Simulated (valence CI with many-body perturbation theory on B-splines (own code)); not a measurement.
E1 line list for Ds CV

Method: valence CI with perturbative core correlation (CI+MBPT): four valence electrons over a frozen Dirac-Fock core [He], radial functions for each j: 11 s, 11 p, 10 d, 8 f, 5 g, 2 h, with the one-electron correlation potential Σ1, the two-electron term Σ2, the three-electron term Σ3, Breit, model QED; selected CI, second order for the rest, scaled by the run's own slope (own B-spline code, finite nucleus).

No measured spectrum was set against this ion. As an estimate, large intervals hold to a few tenths of a per cent, small ones and those within an open d or f shell to about a per cent. Among the levels kept, up to 1600 cm⁻¹ of a level comes from second order outside the variational space, and about a tenth of that is noise between levels of different J, which matters for small intervals.

Lines 101 to 150 of 600 in falling wavelength, among levels below 3134.7 Ry, chosen from the strongest by gf and those to the six lowest levels. Wavelengths and rates use the calculated energies. Electric multipoles are in the length gauge, E1 and E2 with the static RPA response of the core. Weak lines are less certain than strong ones. Lines between different terms over intervals too small for the method are left out, as are lines whose strength nearly cancels. The highest levels of a list are the least certain.

Levels are named by their leading jj configuration (3d3/2^4 stands for four electrons in 3d with j = 3/2), which in mixed levels can hold well under half, so a name can repeat and another be missing. Letters in brackets count levels of one name in rising energy.

```tsv
λ vac (nm)	Upper	Lower	A (s⁻¹)	S (a.u.)
2.405	(2s 2p1/2^2 4s) J=1	(2s^2 2p1/2 4s) J=1	2.84e+10	5.85e-04
2.405	(2s 2p1/2^2 4p3/2) J=2	(2s^2 2p1/2 4p3/2) J=2	3.10e+10	1.06e-03
2.401	(2s 2p1/2 2p3/2^2) J=1 [b]	(2s^2 2p3/2^2) J=0	2.77e+10	5.67e-04
2.400	(2p1/2^2 2p3/2 3s) J=2	(2s 2p1/2 2p3/2 3s) J=1 [c]	1.84e+10	6.27e-04
2.395	(2s 2p1/2^2 4p3/2) J=2	(2s^2 2p1/2 4p3/2) J=1	5.71e+10	1.93e-03
2.395	(2s 2p1/2^2 4d3/2) J=1	(2s^2 2p1/2 4d3/2) J=2	4.87e+10	9.90e-04
2.385	(2s 2p1/2^2 4d3/2) J=2	(2s^2 2p1/2 4d3/2) J=2	2.75e+10	9.20e-04
2.384	(2s 2p1/2^2 3s) J=1	(2s^2 2p1/2 3s) J=1	3.33e+10	6.69e-04
2.384	(2s 2p1/2^2 3p3/2) J=2	(2s^2 2p1/2 3p3/2) J=1	1.54e+10	5.13e-04
2.378	(2s 2p1/2^2 4d5/2) J=2	(2s^2 2p1/2 4d5/2) J=3	4.79e+10	1.59e-03
2.377	(2s 2p1/2^2 4p1/2) J=0	(2s^2 2p1/2 4p1/2) J=1	7.40e+10	4.91e-04
2.376	(2p1/2^2 2p3/2 3s) J=2	(2s 2p1/2 2p3/2 3s) J=2 [c]	2.66e+10	8.79e-04
2.376	(2s 2p1/2^2 4d5/2) J=2	(2s^2 2p1/2 4d5/2) J=2	1.51e+10	4.98e-04
2.369	(2s 2p1/2^2 4p1/2) J=1	(2s^2 2p1/2 4p1/2) J=1	3.16e+10	6.21e-04
2.368	(2s 2p1/2^2 3p3/2) J=2	(2s^2 2p1/2 3p3/2) J=2	2.23e+10	7.30e-04
2.364	(2s 2p1/2 2p3/2 3s) J=1 [b]	(2s^2 2p3/2 3s) J=1	1.70e+10	3.32e-04
2.359	(2s 2p1/2^2 4p3/2) J=1	(2s^2 2p1/2 4p3/2) J=2	4.49e+10	8.73e-04
2.352	(2s 2p1/2^2 3d3/2) J=1	(2s^2 2p1/2 3d3/2) J=2	4.99e+10	9.61e-04
2.346	(2s 2p1/2^2 3d3/2) J=2	(2s^2 2p1/2 3d3/2) J=2	2.71e+10	8.65e-04
2.318	(2s 2p1/2^2 3d5/2) J=2	(2s^2 2p1/2 3d5/2) J=3	5.04e+10	1.55e-03
2.299	(2s 2p1/2^2 4s) J=0	(2s^2 2p1/2 4s) J=1	4.71e+10	2.83e-04
2.296	(2s 2p1/2^2 3p3/2) J=1	(2s^2 2p1/2 3p3/2) J=2	5.10e+10	9.13e-04
2.294	(2s 2p1/2^2 2p3/2) J=2	(2s^2 2p1/2 2p3/2) J=2	3.03e+10	9.03e-04
2.282	(2s 2p1/2^2 3p1/2) J=1	(2s^2 2p1/2 3p1/2) J=1	3.82e+10	6.73e-04
2.281	(2p1/2^2 2p3/2 3p1/2) J=1	(2s 2p1/2 2p3/2 3p1/2) J=0	1.98e+10	3.49e-04
2.281	(2p1/2^2 2p3/2 3p1/2) J=2	(2s 2p1/2 2p3/2 3p1/2) J=2 [c]	4.17e+10	1.22e-03
2.270	(2p1/2^2 2p3/2 3p1/2) J=1	(2s 2p1/2 2p3/2 3p1/2) J=1 [b]	3.87e+10	6.70e-04
2.253	(2s 2p1/2^2 2p3/2) J=2	(2s^2 2p1/2 2p3/2) J=1	3.30e+10	9.31e-04
2.246	(2s 2p1/2^2 3p1/2) J=0	(2s^2 2p1/2 3p1/2) J=1	9.57e+10	5.36e-04
2.225	(2p1/2^2 2p3/2 3s) J=1	(2s 2p1/2 2p3/2 3s) J=1 [b]	2.64e+10	4.31e-04
2.194	(2s 2p1/2 2p3/2 3s) J=2 [c]	(2s^2 2p3/2 3s) J=2	1.13e+10	2.96e-04
2.174	(2s 2p1/2 2p3/2 3s) J=1 [c]	(2s^2 2p3/2 3s) J=2	2.34e+10	3.56e-04
2.164	(2s^2 2p1/2 4d5/2) J=3	(2s 2p1/2 2p3/2 3s) J=2 [b]	2.12e+10	7.43e-04
2.133	(2p1/2^2 2p3/2^2) J=2	(2s 2p1/2 2p3/2^2) J=1 [a]	3.57e+10	8.55e-04
2.121	(2p1/2^2 2p3/2^2) J=2	(2s 2p1/2 2p3/2^2) J=2 [b]	4.25e+10	1.00e-03
2.106	(2p1/2^2 2p3/2 3p1/2) J=1	(2s 2p1/2 2p3/2 3p1/2) J=2 [b]	8.41e+10	1.16e-03
2.049	(2s^2 2p1/2 4d5/2) J=2	(2s 2p1/2 2p3/2 3s) J=1 [a]	1.93e+10	4.09e-04
2.014	(2s 2p1/2 2p3/2 3p1/2) J=1 [c]	(2s^2 2p3/2 3p1/2) J=2	2.99e+10	3.61e-04
1.981	(2s 2p1/2 2p3/2^2) J=2 [b]	(2s^2 2p3/2^2) J=2	3.53e+10	6.77e-04
1.971	(2s 2p1/2 2p3/2^2) J=1 [a]	(2s^2 2p3/2^2) J=2	4.90e+10	5.55e-04
1.956	(2s 2p1/2 2p3/2^2) J=1 [b]	(2s^2 2p3/2^2) J=2	2.89e+09	3.21e-05
1.943	(2p1/2 2p3/2^3) J=1	(2s 2p3/2^3) J=2	8.57e+10	9.32e-04
1.915	(2p1/2 2p3/2^3) J=2	(2s 2p3/2^3) J=2	5.55e+10	9.62e-04
1.858	(2p1/2^2 2p3/2 3s) J=1	(2s 2p1/2 2p3/2 3s) J=2 [b]	1.12e+11	1.07e-03
1.784	(2p1/2^2 2p3/2^2) J=0	(2s 2p1/2 2p3/2^2) J=1 [b]	3.04e+11	8.52e-04
1.783	(2p1/2^2 2p3/2 3p1/2) J=2	(2s 2p1/2 2p3/2 3p1/2) J=3	1.60e+11	2.24e-03
1.767	(2s 2p1/2^2 2p3/2) J=1	(2s^2 2p1/2 2p3/2) J=2	1.12e+11	9.17e-04
1.744	(2p1/2^2 2p3/2 3s) J=2	(2s 2p1/2 2p3/2 3s) J=3	1.22e+11	1.59e-03
1.743	(2s 2p1/2^2 2p3/2) J=1	(2s^2 2p1/2 2p3/2) J=1	2.33e+10	1.83e-04
1.731	(2p1/2^2 2p3/2 3p1/2) J=2	(2s 2p1/2 2p3/2 3p1/2) J=2 [a]	1.72e+10	2.20e-04
```

Cost: the calculation behind this took 2 min of wall time on one thread of Arm Neoverse V2. The host was shared with other jobs, which can slow a run.
